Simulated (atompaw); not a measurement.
**Logarithmic derivatives: Si, PAW (atompaw)**

Si (Z = 14), PAW, made with atompaw 4.2.0.5 (PBE, scalar-relativistic). Core [Ne], reference 3s2 3p0.5 (charge +1.5). Waves: 3s (bound): rc 2.05 bohr; 3s channel at 3.15 Ry: rc 0.80 bohr; 3p (bound): rc 2.05 bohr; 3p channel at -0.85 Ry: rc 2.05 bohr. Local part: bessel scheme, radius 1.75 bohr. Core correction: smooth core density matched at 1.75 bohr. Augmentation charge: besselshape compensation charge, radius 1.80 bohr; PAW radius 2.05 bohr; waves and projectors: custom polynom vanderbiltortho.

The phase is arctan(r·u′/u) with u = r·R(r), unwrapped; energies in Ry, scanned from -4 to 5 Ry. A pole is an energy at which the radial function vanishes at the test radius. The pseudo phase is shifted by a multiple of π to meet the all-electron one at the reference energy, and phase errors are pseudo minus all-electron; the curves can meet again beyond the range given. Levels narrower than the energy grid can be missing from the lists of poles.

Question: For each channel, where are the poles, and over which energies does the pseudopotential scatter like the atom?

Answer:

```csv
channel,radius (bohr),reference energy (Ry),"poles, all-electron","poles, pseudo",unbroken range about the reference energy with phases within 0.05 rad,phase error 1 Ry above the reference energy (rad)
s,2.05,-1.74,0.68,"-0.67, 0.72",below -0.8,-0.055
p,2.05,-1.17,1.64,1.62,below 4.5,-0.000
```

Phases in the s channel:

```
E (Ry)  all-electron  pseudo
 -4.00         1.159   1.154
 -3.52         1.075   1.069
 -3.04         0.930   0.923
 -2.56         0.633   0.626
 -2.08        -0.019  -0.023
 -1.60        -0.790  -0.790
 -1.12        -1.179  -1.187
 -0.64        -1.361  -1.777
 -0.16        -1.464  -4.591
  0.32        -1.532  -4.666
  0.80        -1.583  -4.720
  1.28        -1.625  -4.763
  1.76        -1.662  -4.802
  2.24        -1.699  -4.840
  2.72        -1.738  -4.880
  3.20        -1.783  -4.925
  3.68        -1.840  -4.981
  4.16        -1.918  -5.056
  4.64        -2.037  -5.168
```

Run time: the atompaw run behind this took 0.44 s (wall time) on one thread (processor not recorded).
